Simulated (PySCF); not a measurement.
Input for PySCF:
```python
from pyscf import gto, scf, ci

mol = gto.M(
    atom='''
N    -1.13722207    0.20028280   -0.10649538
C     0.26362244    0.31632769    0.20402162
O     1.11258508   -0.61146689   -0.09803474
H    -1.48720697   -0.66705586    0.29036450
H    -1.66033283    0.98487706    0.26520907
H     0.62567895    1.27396809   -0.24995774
''',
    basis='6-31g*',
    spin=2,
    verbose=4,
)

mf = scf.UHF(mol)
mf.kernel()

myci = ci.CISD(mf)
myci.kernel()
print('E(CISD) = %.10f' % myci.e_tot)
mf.analyze()
```

Task: What does this run give for the SCF-reference HOMO energy, total energy, nuclear repulsion energy?

Result: 
```json
{
 "SCF-reference HOMO energy": "-8.47 eV",
 "total_energy": "-169.2105 Eh",
 "nuclear_repulsion_energy": "68.3481 Eh"
}
```

The input sets a triplet (`spin=2`), which is an excited state of formamide: its ground state is a closed-shell singlet. The HOMO is that of the spin-up electrons. The SCF solution isn't shown to be the lowest triplet.
